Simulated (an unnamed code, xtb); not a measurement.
Isomers of C3H8AlN in order of energy

3 gas-phase structures of C3H8AlN, from a drawn sample of its isomers (lower ones may exist). Each was relaxed with GFN2-xTB; where two conformers were screened, the lower at r2SCAN-D4/def2-SVP is listed:

A. `[NH3+][Al@@H-]1[CH]=C[CH2]1`, a singlet
B. `C=[CH][AlH][NH]C`, a singlet
C. `C#C[CH2][AlH2-][NH3+]`, a singlet

Problem. Make a reasoned guess at their ranking by r2SCAN-D4/def2-SVP single-point energy.

Solution. Calculated order at r2SCAN-D4/def2-SVP: B (0.0), A (5.6), C (20.5) kcal/mol.

Energies above the lowest of each column, in kcal/mol; the last columns are at B3LYP/def2-SVP geometries and were run for some of them only (a dash: not run or not comparable):

```json
{"structure": "B", "GFN2-xTB": "0.0", "HF/STO-3G": "0.0", "r2SCAN-D4/def2-SVP": "0.0", "B3LYP/def2-SVP": "0.0", "CCSD(T)/def2-SVP + ΔMP2/def2-TZVPP": "0.0"}
{"structure": "A", "GFN2-xTB": "22.2", "HF/STO-3G": "21.6", "r2SCAN-D4/def2-SVP": "5.6", "B3LYP/def2-SVP": "10.7", "CCSD(T)/def2-SVP + ΔMP2/def2-TZVPP": "7.7"}
{"structure": "C", "GFN2-xTB": "20.0", "HF/STO-3G": "32.0", "r2SCAN-D4/def2-SVP": "20.5", "B3LYP/def2-SVP": "–", "CCSD(T)/def2-SVP + ΔMP2/def2-TZVPP": "–"}
```

Every level run on B puts it lowest or level with the lowest. Some further structures that were screened fall inside this span and aren't listed. Flexible structures stand in one conformer each, not always the lowest. Frequencies (GFN2-xTB) were run for A, B alone. ΔMP2 is the change of the MP2 energy from the smaller to the larger basis.

Programs: unnamed code, xtb 6.7.1.

Wall time of the runs with 13 atoms in the input: unnamed code (12 runs), 0.35 to 32 s each. They ran on 2 threads of Intel Xeon at 2.7 GHz. The hosts were shared, and the unnamed code was a development build.
